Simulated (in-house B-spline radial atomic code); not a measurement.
Checks on a self-consistent run for Lr68+, [Ar] 3d10 4s2 4p5. Level of theory: Dirac-Hartree-Fock, average of configuration, Fermi nucleus of rms radius 5.94651 fm; calculated with an all-electron radial atomic-structure program (B-spline basis).

```csv
orbital,q,ε (Eh),<1/r>,<r²>,small-component weight
1s1/2,2,-5828.69450,152.531,0.000187008,0.16673
2s1/2,2,-1275.72279,39.755,0.0026898,0.040375
2p1/2,2,-1240.17120,39.8071,0.00179938,0.040633
2p3/2,4,-988.29262,26.0457,0.00294044,0.032574
3s1/2,2,-448.48780,14.4697,0.0170292,0.014497
3p1/2,2,-432.63329,14.3735,0.0150873,0.014437
3p3/2,4,-370.17172,10.7407,0.0205103,0.01221
3d3/2,4,-346.66824,10.5825,0.0150954,0.011963
3d5/2,6,-334.88732,9.94648,0.0164852,0.011447
4s1/2,2,-215.66393,6.80538,0.0669979,0.0065222
4p1/2,1.6667,-208.20682,6.74182,0.0645377,0.0064671
4p3/2,3.3333,-186.78796,5.47554,0.0803175,0.0057338
```

Electron-electron repulsion V_ee = 4892.7320 hartree.

(1) What total energy follows from the eigenvalues?

(2) Does the Dirac virial theorem hold?

(3) What diamagnetic shielding (Lamb formula) and susceptibility (Langevin formula) do the radii give?

## Answers

(1) The eigenvalues count the repulsion twice, so E = Σqε - V_ee = -28682.239 - 4892.732 = -33574.971 hartree; the run printed -33574.971.

(2) For a point nucleus E = -2c²Σq·w, with w the small-component weight. Here Σq·w = 0.89194 and c = 137.0360, so the ratio E/(-2c²Σq·w) is 1.002256; the finite nucleus accounts for the departure from 1.

(3) σ = (α²/3)Σq<1/r> = 814.126/(3·137.036²) = 14451 ppm, and χ = -0.79199×10⁻⁶·Σq<r²> = -0.6621×10⁻⁶ cm³/mol with Σq<r²> = 0.83596 bohr². Both are non-relativistic formulas without the paramagnetism of open shells; for so heavy an element the full relativistic shielding is larger by tens of per cent and can be twice as large.

Time and hardware: a run of the calculation behind this needed 1 s (wall time) on one thread (processor not recorded).
